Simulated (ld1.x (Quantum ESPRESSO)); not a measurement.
Pseudopotential generation for berkelium: ultrasoft, LDA (PZ), scalar-relativistic.

* Element: berkelium (Bk)
* Generator: ld1.x (Quantum ESPRESSO) 7.5
* Type: ultrasoft
* Functional: LDA (PZ)
* Relativity: scalar-relativistic
* Frozen core: [Xe] 4f14 5d10
* Valence charge: 19
* Reference configuration: 5f9 6s2 6p6 6d0 7s0 7p0 (charge +2)
* Partial waves: 6s (bound): rcut 1.80, rcutus 1.95 bohr; 7s (bound, empty): rcut 1.80, rcutus 1.95 bohr; 6p (bound): rcut 2.25, rcutus 3.00 bohr; 7p (bound, empty): rcut 2.25, rcutus 3.00 bohr; 6d (bound, empty): rcut 3.45, rcutus 4.15 bohr; 6d channel at -0.65 Ry: rcut 3.45, rcutus 4.15 bohr; 5f (bound): rcut 1.10, rcutus 1.50 bohr; 5f channel at 0.75 Ry: rcut 1.10, rcutus 1.50 bohr
* Local potential: all-electron potential smoothed inside 3.80 bohr (lloc = -1)
* Core correction: Bessel-smoothed model core inside 0.75 bohr
* Augmentation charge: PSQ, radius 1.05 bohr

All-electron outer shells of the reference configuration (LDA (PZ), scalar-relativistic, ld1.x):

```csv
shell,level (eV),outermost node (bohr),outermost maximum (bohr)
5p,-266.40,0.37,0.64
5d,-135.51,0.39,0.71
6s,-68.97,0.70,1.21
6p,-38.11,0.80,1.47
5f,-17.86,0.39,0.89
7s,-15.32,1.57,2.97
6d,-13.37,0.96,2.17
7p,-9.77,2.00,3.91
```

Results:

* Cutoffs needed: 90 Ry and 140 Ry (the cutoffs (Ry, on a coarse ladder) from which the occupation-weighted sum of valence levels, in a spherical-Bessel basis at the reference potential, stays within 10 and 1 mRy of its value at 400 Ry)
* Ghost test: no extra level below or beside the all-electron valence levels (s, p, d, f tested) (spherical-Bessel basis up to 400 Ry, 20 bohr box)
* Configuration tests: test run stopped at test 3 of 9 (negative rho), 1 before it not solved; not counted: 5f9 6s2 6p6 6d0 7s2 7p0 (solver errors, printed error -6.7 meV)
* Lowest eigenvalue of the overlap operator: 0.02 (d channel)
* Density cutoff estimated by the generator: 506 Ry

Generation and tests took about 1.8 s on one core of a shared server CPU.
